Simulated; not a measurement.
`BOC(=C)[SiH3]`, charge 0, multiplicity 1.

**Question.** Give a relaxed structure at PBE0-D4/def2-TZVP (the Gaussian-basis code of the program). (An estimate is asked.)

**Answer.** Computed: 
Z-matrix (Å, degrees):
```
Si
C 1 1.885
H 1 1.485 2 111.7
H 1 1.484 2 105.3 3 -118.8
H 1 1.485 2 111.7 3 122.4
O 2 1.380 1 121.6 3 -61.0
C 2 1.329 1 121.2 3 119.0
B 6 1.347 2 123.5 1 -0.2
H 7 1.085 2 121.1 1 -180.0
H 7 1.081 2 120.5 1 0.0
H 8 1.194 6 116.8 2 180.0
H 8 1.201 6 120.4 2 -0.0
```
Point group Cs.
This is one stationary point; other conformers may exist.

Wall time of a run on this molecule (12 atoms): PBE0-D4/def2-TZVP relaxation, 23 s. It ran on 4 threads of AMD EPYC 7B13. The host was shared with other jobs. The program was a development build.
